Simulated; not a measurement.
Results of a calculation; reference values are marked as such.
The argon ion Ar16+, 2 electrons, occupied as 2p2 (not the ground configuration). Level of theory: Dirac Kohn-Sham, LDA (Slater exchange, Perdew-Wang correlation), spin-unpolarised, spherical densities, finite nucleus; open shells fill j = l - 1/2 first; Fermi nuclear charge, rms radius 3.4274 fm (a radial shooting solver on a logarithmic mesh with Libxc functionals).

Unscreened Slater integrals over Kohn-Sham orbitals (eV). Large and small components are both included. Empty in this configuration: 1s1/2.

integral,value
"F0(2p1/2,2p1/2)",87.368
"F0(2p1/2,1s1/2)",117.39
"G1(2p1/2,1s1/2)",23.927
"F0(1s1/2,1s1/2)",307.10

Time and hardware: the run behind this took 0.03 s of wall time on one thread (processor not recorded).
